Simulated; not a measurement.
No3+, 99 electrons, occupied as [Rn] 5f12.5 7p0.5 (fractional occupations, a model configuration). Method: scalar-relativistic Kohn-Sham, PBE, spin-polarised, spherical densities, point nucleus; open shells are filled with parallel spins first (spin-orbit coupling, left out, can overturn this in heavy ions); computed with a radial shooting solver on a logarithmic mesh with Libxc functionals.

Local quantities along the radius. ELF = 1/(1 + alpha^2) is the electron localisation function; alpha = (tau - tau_W)/tau_unif compares the Pauli kinetic energy density with that of the uniform gas (summed over spins); -r V(r) is the screened charge that the Kohn-Sham potential of spin up presents (atomic units); 4 pi r^2 rho is in e/bohr. tau is taken from the large components.

r (bohr)	ELF	alpha	-r V(r)	4 pi r^2 rho
0.0004909	1.000	0.01279	101.7	17.17
0.0005761	1.000	0.01380	101.6	20.87
0.0006761	1.000	0.01497	101.5	25.29
0.0007934	1.000	0.01636	101.5	30.54
0.000931	1.000	0.01801	101.3	36.71
0.001093	1.000	0.02002	101.2	43.91
0.001282	0.999	0.02250	101.0	52.20
0.001493	0.999	0.02543	100.9	61.13
0.001752	0.999	0.02933	100.7	71.61
0.002056	0.999	0.03438	100.4	83.10
0.002412	0.998	0.04107	100.2	95.36
0.002831	0.997	0.05012	99.83	108.0
0.003322	0.996	0.06268	99.46	120.5
0.003898	0.994	0.08058	99.02	132.2
0.004575	0.989	0.1068	98.53	142.0
0.005369	0.979	0.1464	97.96	149.3
0.0063	0.959	0.2078	97.30	153.0
0.007393	0.915	0.3046	96.55	152.8
0.008676	0.827	0.4571	95.70	149.0
0.0101	0.688	0.6733	94.78	142.9
0.01185	0.513	0.9750	93.68	136.2
0.01391	0.380	1.277	92.44	132.0
0.01632	0.334	1.413	91.03	133.8
0.01915	0.378	1.282	89.47	143.6
0.02248	0.499	1.002	87.72	161.1
0.02638	0.639	0.7519	85.78	182.4
0.03096	0.730	0.6088	83.61	200.3
0.03633	0.747	0.5814	81.20	207.2
0.04263	0.681	0.6836	78.54	199.6
0.05003	0.527	0.9466	75.63	182.0
0.05871	0.378	1.283	72.47	166.6
0.06889	0.361	1.329	69.06	165.9
0.0802	0.484	1.033	65.65	180.7
0.09412	0.643	0.7447	61.83	199.4
0.1104	0.699	0.6555	57.80	200.9
0.1296	0.607	0.8039	53.58	177.6
0.1521	0.401	1.223	49.21	145.8
0.1785	0.329	1.428	44.77	131.9
0.2095	0.491	1.018	40.39	142.2
0.2458	0.674	0.6951	36.03	153.2
0.2885	0.704	0.6488	31.81	139.4
0.3385	0.565	0.8777	27.81	103.1
0.3972	0.335	1.409	24.05	69.82
0.4662	0.325	1.440	20.59	56.27
0.5471	0.540	0.9238	17.43	55.70
0.6369	0.639	0.7512	14.62	53.55
0.7474	0.588	0.8365	11.97	44.78
0.877	0.492	1.016	9.728	33.83
1.029	0.456	1.091	7.939	24.95
1.208	0.495	1.011	6.577	18.32
1.417	0.535	0.9332	5.574	12.67
1.663	0.503	0.9946	4.849	7.712
1.952	0.360	1.334	4.323	3.959
2.291	0.146	2.417	3.973	1.713
2.688	0.037	5.070	3.779	0.6912
3.154	0.032	5.501	3.619	0.3346
3.702	0.100	3.008	3.562	0.2108
4.309	0.171	2.205	3.463	0.1329
5.057	0.125	2.641	3.432	0.06476
5.935	0.046	4.578	3.408	0.02258
6.964	0.008	10.84	3.302	0.005214
8.173	0.001	35.52	3.174	0.0007467

On this mesh the ELF has minima near r = 0.016, 0.069, 0.18, 0.47, 1.0, 3.2 bohr, which separate the shells, and maxima near 0.036 (0.75), 0.11 (0.70), 0.29 (0.70), 0.64 (0.64), 1.4 (0.53), 4.3 (0.17).

Self-consistent cycle (total energy in hartree, residual of the potential): 1: -36556.48488, 3e+01; 2: -36586.84169, 1e+01; 3: -36590.98542, 2e+00; 4: -36589.93975, 1e+00; 5: -36590.30183, 4e-01; 6: -36590.34263, 7e-02; 7: -36590.34508, 8e-03; 8: -36590.34512, 6e-03; 9: -36590.34515, 5e-04; 10: -36590.34515, 2e-04; 11: -36590.34515, 3e-05; 12: -36590.34515, 8e-06; 13: -36590.34515, 4e-08; 14: -36590.34515, 1e-08.

The calculation behind this took 0.54 s of wall time on one thread (processor not recorded).
